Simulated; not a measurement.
`C[N](C)[ZnH]` + `[F][Mg][SH]` → `C[S][Mg][F]` + `C[NH][ZnH]` at 400 K and 1 bar (substitution at a C–N bond).

Gas-phase electronic energies from the program, PBE0-D4/def2-TZVP geometries. CCSD(T)/CBS is the MP2 limit (def2-TZVPP, def2-QZVPP) plus CCSD(T) − MP2 in def2-TZVPP, frozen cores. For Mg outer-core shells are correlated without core-valence functions, which leaves a few kJ/mol of doubt a bond. Scalar relativity is left out up to krypton. Each species was taken in one conformer, which may not be the lowest.

| species | CCSD(T)/CBS energy (Eh) | H − E (kJ/mol) | S (J/(mol·K)) |
| --- | --- | --- | --- |
| `C[N](C)[ZnH]` | -1913.37223 | 259.4 | 353.9 |
| `[F][Mg][SH]` | -698.17668 | 49.6 | 310.1 |
| `C[S][Mg][F]` | -737.42523 | 135.2 | 363.1 |
| `C[NH][ZnH]` | -1874.12279 | 180.7 | 329.0 |

H − E and S are ideal-gas, rigid-rotor, harmonic terms from PBE0-D4/def2-TZVP, for one conformer and one mirror image of each species. 1 Eh = 2625.50 kJ/mol, R = 8.31446 J/(mol·K).

Question: By hand: ΔE, ΔH, ΔS and ΔG.

Answer: ΔE = (-737.42523) + (-1874.12279) − (-1913.37223) − (-698.17668) = 0.00089 Eh = 2.3 kJ/mol. Δ(H − E) = 135.2 + 180.7 − 259.4 − 49.6 = 6.9, so ΔH = 9.2 kJ/mol. ΔS = 363.1 + 329.0 − 353.9 − 310.1 = 28.1 J/(mol·K). ΔG = 9.2 − 400 × (28.1)/1000 = -2.0 kJ/mol.

Question: By hand: the equilibrium constant, and the temperature at which ΔG would vanish if ΔH and ΔS stayed fixed.

Answer: log₁₀ K = −ΔG/(RT ln 10) = 0.3. ΔG = 0 at ΔH/ΔS = 327 K, though so small a ΔH makes that figure unsure.

TΔS isn't small against ΔH here. The sign of ΔG lies within the doubt. A doubt of 5 kJ/mol in ΔE shifts log₁₀ K by 0.7 here. Other conformers and mirror images would add mixing entropy, several J/(mol·K) or more a flexible species. These are equilibria of isolated gas molecules and say nothing of rates. Largest T1 diagnostic: 0.015 (customary marks: 0.02 for closed shells, 0.045 for open ones).

Wall-clock times of runs on species here (4 to 11 atoms): PBE0-D4/def2-TZVPP single point (4 runs), 0.55 to 2.6 s each on 2 to 4 threads; MP2/def2-QZVPP single point, 8.5 s on 2 threads; CCSD(T)/def2-TZVPP single point (2 runs), 1.9 to 21 s each on 2 to 4 threads; PBE0-D4/def2-TZVP relaxation (4 runs), 4.3 to 23 s each on 2 to 4 threads; CCSD(T)/def2-QZVPP single point, 19 s on 4 threads; PBE0-D4/def2-TZVP vibrational analysis (4 runs), 8 s to 2 min each on 2 to 4 threads. They ran on Arm Neoverse V2 or Intel Xeon Platinum 8581C (where recorded). Some hosts were shared, so the times are rough. The program was a development build.
